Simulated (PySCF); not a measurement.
formaldehyde (CH2O), singlet, at a GFN2-xTB geometry.

Here is a job for PySCF.
```python
from pyscf import gto, scf, dft

mol = gto.Mole()
mol.atom = '''
    O    -0.032196    0.016113    0.669787
    C     0.025023   -0.012524   -0.520575
    H     0.029493    0.899659   -1.140880
    H     0.077933   -0.953423   -1.093972
'''
mol.basis = '6-31g*'
mol.charge = 0
mol.spin = 0
mol.verbose = 3
mol.build()

mf = dft.RKS(mol)
mf.xc = 'pbe0'
mf.grids.atom_grid = (99, 590)
mf.grids.prune = None
mf.kernel()
```

Task: What HOMO-LUMO gap does PySCF with PBE0/6-31G* give?

Result: 6.78 eV

Task: What nuclear repulsion energy does PBE0/6-31G* give?

Result: 31.5501 Eh

Task: What number of basis functions does PBE0/6-31G* give?

Result: 32

Task: Estimate the HOMO energy that PBE0/6-31G* returns for this input.

Result: -7.55 eV
